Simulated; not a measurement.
[Ni(NCMe)(NH3)5]2+ (C2H18N6Ni²⁺). Charge 2, multiplicity 3. Geometry PBE-D4/def2-SVP; atoms count from 1.

```xyz
27

Ni   -0.1373   -0.2238   -0.5446
N     0.3064    0.5707    1.3035
C     0.5758    0.9989    2.3601
C     0.9099    1.5270    3.6667
H     1.8832    1.1181    4.0084
H     0.1288    1.2497    4.4043
H     0.9833    2.6334    3.6264
N    -0.5862   -1.0869   -2.4600
H     0.1822   -1.0255   -3.1468
H    -1.3928   -0.6597   -2.9424
H    -0.8170   -2.0927   -2.4245
N     1.3468    1.0657   -1.4387
H     2.1219    0.5957   -1.9330
H     1.8094    1.6397   -0.7161
H     0.9888    1.7508   -2.1229
N    -1.6363   -1.4771    0.3749
H    -2.5381   -1.5497   -0.1226
H    -1.8815   -1.1249    1.3138
H    -1.3561   -2.4578    0.5343
N    -1.6120    1.3319   -0.8212
H    -1.4130    2.1221   -0.1875
H    -2.5829    1.0641   -0.5952
H    -1.6776    1.7589   -1.7590
N     1.3725   -1.7227   -0.1701
H     1.2594   -2.1526    0.7615
H     2.3277   -1.3326   -0.1469
H     1.4348   -2.5208   -0.8223
```

(1) Estimate the Mulliken populations from the PBE0/def2-TZVP orbitals of the program.

(2) Where does the spin sit?

(3) And the Mayer bond orders between heavy atoms (over 0.3)?

## Answers

(1) 
```
atom  charge (e)  spin (α − β)  d electrons
 Ni1        0.46          1.67         8.47
  N2       -0.04          0.05            –
  C3        0.01         -0.02            –
  C4       -0.25          0.00            –
  H5        0.21          0.00            –
  H6        0.21          0.00            –
  H7        0.21          0.00            –
  N8       -0.61          0.06            –
  H9        0.29          0.00            –
 H10        0.29          0.00            –
 H11        0.29          0.00            –
 N12       -0.65          0.06            –
 H13        0.29          0.00            –
 H14        0.30          0.00            –
 H15        0.29          0.00            –
 N16       -0.65          0.06            –
 H17        0.29          0.00            –
 H18        0.30          0.00            –
 H19        0.29          0.00            –
 N20       -0.65          0.06            –
 H21        0.30          0.00            –
 H22        0.29          0.00            –
 H23        0.29          0.00            –
 N24       -0.65          0.06            –
 H25        0.29          0.00            –
 H26        0.29          0.00            –
 H27        0.29          0.00            –
```
Mulliken values depend strongly on the basis.

(2) Summed by element: Ni 1.67, N 0.37, C -0.01, H -0.02, of 2 unpaired in all. Largest on single atoms: Ni1 1.67, N24 0.06, N20 0.06.

(3) Ni1–N2 0.45 (2.06 Å); Ni1–N8 0.41 (2.15 Å); Ni1–N12 0.41 (2.16 Å); Ni1–N16 0.41 (2.16 Å); Ni1–N20 0.41 (2.16 Å); Ni1–N24 0.40 (2.16 Å); N2–C3 2.65 (1.17 Å); C3–C4 0.98 (1.45 Å).
